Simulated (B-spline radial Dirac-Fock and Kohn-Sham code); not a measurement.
## Kohn-Sham estimates against Dirac-Fock for the levels of Lr⁶⁰⁺

System: lawrencium as Lr⁶⁰⁺, configuration [Kr] 4d7.

The density-functional columns are spherical, spin-unpolarised Dirac-Kohn-Sham results without Breit or QED terms: −ε is minus the orbital energy of the initial state and ΔSCF the difference of two total energies. The reference in the last column comes from relaxed Dirac-Fock hole states (ΔSCF) with Breit and QED corrections and a finite nucleus. All numbers are from a B-spline atomic structure program, in eV; a selection of levels is shown. For the 1s level of heavy atoms much of the gap between ΔSCF and the reference is the Breit and QED part, -1107.0 eV here; for other levels the error of the functional can be larger.

```
level    LDA −ε  LDA ΔSCF  Dirac-Fock
    K  156537.9  157517.0    156396.4
   L1   33305.5   33527.8     33520.8
   L2   32419.9   32705.5     32534.5
   L3   25592.7   25805.4     25785.3
   M1   11117.1   11205.5     11268.8
   M2   10707.8   10802.7     10826.6
   M3    9053.1    9134.3      9174.0
   M5    8110.2    8200.6      8205.7
   N1    5077.0    5123.1      5148.8
   N2    4889.6    4936.7      4941.0
   N3    4344.0    4386.1      4399.1
 N4,5    3998.1    4041.5      4036.3
```

Values without a named source are computed, but for edge energies of neutral atoms, which are taken from tables.
